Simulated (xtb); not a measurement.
xtb input (GFN2-xTB):

```bash
xtb mol.xyz --gfn 2 --sp --chrg 0 --uhf 2
```
mol.xyz:
```
3

Ca     0.08875885    -1.41844700    -0.20576368
Cl     0.91081076     1.02699086    -0.79132355
Cl    -1.01523293     0.64177031     1.03339847
```

Output:

```
-----------------------------------------------------------
     |                   =====================                   |
     |                           x T B                           |
     |                   =====================                   |
     |                         S. Grimme                         |
     |          Mulliken Center for Theoretical Chemistry        |
     |                    University of Bonn                     |
      -----------------------------------------------------------

   xtb is free software: you can redistribute it and/or modify it under
   the terms of the GNU Lesser General Public License as published by
   the Free Software Foundation, either version 3 of the License, or
   (at your option) any later version.

   xtb is distributed in the hope that it will be useful,
   but WITHOUT ANY WARRANTY; without even the implied warranty of
   MERCHANTABILITY or FITNESS FOR A PARTICULAR PURPOSE.  See the
   GNU Lesser General Public License for more details.

   Cite this work as:
   * C. Bannwarth, E. Caldeweyher, S. Ehlert, A. Hansen, P. Pracht,
     J. Seibert, S. Spicher, S. Grimme, WIREs Comput. Mol. Sci., 2020, 11,
     e01493. DOI: 10.1002/wcms.1493

   for GFN2-xTB:
   * C. Bannwarth, S. Ehlert and S. Grimme., J. Chem. Theory Comput., 2019,
     15, 1652-1671. DOI: 10.1021/acs.jctc.8b01176
   for GFN1-xTB:
   * S. Grimme, C. Bannwarth, P. Shushkov, J. Chem. Theory Comput., 2017,
     13, 1989-2009. DOI: 10.1021/acs.jctc.7b00118
   for GFN0-xTB:
   * P. Pracht, E. Caldeweyher, S. Ehlert, S. Grimme, ChemRxiv, 2019, preprint.
     DOI: 10.26434/chemrxiv.8326202.v1
   for GFN-FF:
   * S. Spicher and S. Grimme, Angew. Chem. Int. Ed., 2020, 59, 15665-15673.
     DOI: 10.1002/anie.202004239

   for ALPB and GBSA implicit solvation:
   * S. Ehlert, M. Stahn, S. Spicher, S. Grimme, J. Chem. Theory Comput.,
     2021, 17, 4250-4261. DOI: 10.1021/acs.jctc.1c00471

   for ddCOSMO and CPCM-X implicit solvation:
   * M. Stahn, S. Ehlert, S. Grimme, J. Phys. Chem. A,
     2023, XX, XXXX-XXXX. DOI: 10.1021/acs.jpca.3c04382

   for DFT-D4:
   * E. Caldeweyher, C. Bannwarth and S. Grimme, J. Chem. Phys., 2017,
     147, 034112. DOI: 10.1063/1.4993215
   * E. Caldeweyher, S. Ehlert, A. Hansen, H. Neugebauer, S. Spicher,
     C. Bannwarth and S. Grimme, J. Chem. Phys., 2019, 150, 154122.
     DOI: 10.1063/1.5090222
   * E. Caldeweyher, J.-M. Mewes, S. Ehlert and S. Grimme, Phys. Chem. Chem. Phys.
     2020, 22, 8499-8512. DOI: 10.1039/D0CP00502A

   for sTDA-xTB:
   * S. Grimme and C. Bannwarth, J. Chem. Phys., 2016, 145, 054103.
     DOI: 10.1063/1.4959605

   in the mass-spec context:
   * V. Asgeirsson, C. Bauer and S. Grimme, Chem. Sci., 2017, 8, 4879.
[...]
             Fermi-level           -0.3085808 Eh           -8.3969 eV

 transition dipole moment (au) for excitation:           8           9
     X       Y       Z
  -0.2893  -0.0579   0.2741  total (au/Debye):    0.403   1.024
 dE (eV)             :    2.040
 oscillator strength :  0.11466E-01

 SCC (total)                   0 d,  0 h,  0 min,  0.010 sec
 SCC setup                      ...        0 min,  0.000 sec (  1.527%)
 Dispersion                     ...        0 min,  0.000 sec (  0.548%)
 classical contributions        ...        0 min,  0.000 sec (  0.262%)
 integral evaluation            ...        0 min,  0.001 sec ( 13.107%)
 iterations                     ...        0 min,  0.004 sec ( 43.606%)
 molecular gradient             ...        0 min,  0.002 sec ( 17.038%)
 printout                       ...        0 min,  0.002 sec ( 23.745%)

         :::::::::::::::::::::::::::::::::::::::::::::::::::::
         ::                     SUMMARY                     ::
         :::::::::::::::::::::::::::::::::::::::::::::::::::::
         :: total energy              -9.570685302989 Eh    ::
         :: gradient norm              0.005127582155 Eh/a0 ::
         :: HOMO-LUMO gap              4.425816665670 eV    ::
         ::.................................................::
         :: SCC energy                -9.571625358102 Eh    ::
         :: -> isotropic ES            0.040712184829 Eh    ::
         :: -> anisotropic ES         -0.002193266957 Eh    ::
         :: -> anisotropic XC          0.000623843440 Eh    ::
         :: -> dispersion             -0.002033555143 Eh    ::
         :: repulsion energy           0.000940055114 Eh    ::
         :: add. restraining           0.000000000000 Eh    ::
         :: total charge              -0.000000000000 e     ::
         :::::::::::::::::::::::::::::::::::::::::::::::::::::

           -------------------------------------------------
          |                Property Printout                |
           -------------------------------------------------

    * Orbital Energies and Occupations

         #    Occupation            Energy/Eh            Energy/eV
      -------------------------------------------------------------
         1        2.0000           -1.0449726             -28.4352
         2        2.0000           -1.0312101             -28.0607
         3        2.0000           -0.4446841             -12.1005
         4        2.0000           -0.4305641             -11.7162
         5        2.0000           -0.4248992             -11.5621
         6        2.0000           -0.4129983             -11.2383
         7        2.0000           -0.4070778             -11.0772
Note: The following floating-point exceptions are signalling: IEEE_UNDERFLOW_FLAG IEEE_DENORMAL
normal termination of xtb
         8        1.0000           -0.3799443             -10.3388
         9        1.0000           -0.3049745              -8.2988 (HOMO)
        10                         -0.1423287              -3.8730 (LUMO)
        11                         -0.0824364              -2.2432
        12                         -0.0167032              -0.4545
        13                          0.0027487               0.0748
        14                          0.0056825               0.1546
        15                          0.0141824               0.3859
        16                          0.0405355               1.1030
        17                          0.0411308               1.1192
        18                          0.0417691               1.1366
        19                          0.0422738               1.1503
        20                          0.0424600               1.1554
       ...                                ...                  ...
        27                          0.4061657              11.0523
      -------------------------------------------------------------
                  HL-Gap            0.1626458 Eh            4.4258 eV
             Fermi-level           -0.3085808 Eh           -8.3969 eV

     #   Z          covCN         q      C6AA      α(0)
     1  20 Ca       1.378     0.511   287.211    51.162
     2  17 Cl       1.115    -0.255   107.297    15.847
     3  17 Cl       1.115    -0.255   107.297    15.847

 Mol. C6AA /au·bohr⁶  :       1317.082579
 Mol. C8AA /au·bohr⁸  :     108607.356165
 Mol. α(0) /au        :         82.856832

Wiberg/Mayer (AO) data.
largest (>0.10) Wiberg bond orders for each atom

 ---------------------------------------------------------------------------
     #   Z sym  total        # sym  WBO       # sym  WBO       # sym  WBO
 ---------------------------------------------------------------------------
     1  20 Ca   0.899 --     2 Cl   0.450     3 Cl   0.450
     2  17 Cl   0.954 --     3 Cl   0.505     1 Ca   0.450
     3  17 Cl   0.954 --     2 Cl   0.505     1 Ca   0.450
 ---------------------------------------------------------------------------

Topologies differ in total number of bonds
Writing topology from bond orders to xtbtopo.mol

molecular dipole:
                 x           y           z       tot (Debye)
 q only:        0.136      -2.175      -0.316
   full:        0.105      -1.676      -0.243       4.312
molecular quadrupole (traceless):
                xx          xy          yy          xz          yz          zz
 q only:       -2.115      -0.733       3.909       2.372       1.003      -1.794
  q+dip:       -1.480      -0.616       2.669       2.392       0.731      -1.190
   full:       -0.385      -0.367       0.564       2.093       0.247      -0.179

           -------------------------------------------------
          | TOTAL ENERGY               -9.570685302989 Eh   |
          | GRADIENT NORM               0.005127582155 Eh/α |
          | HOMO-LUMO GAP               4.425816665670 eV   |
           -------------------------------------------------

------------------------------------------------------------------------
------------------------------------------------------------------------
 total:
 SCF:
```
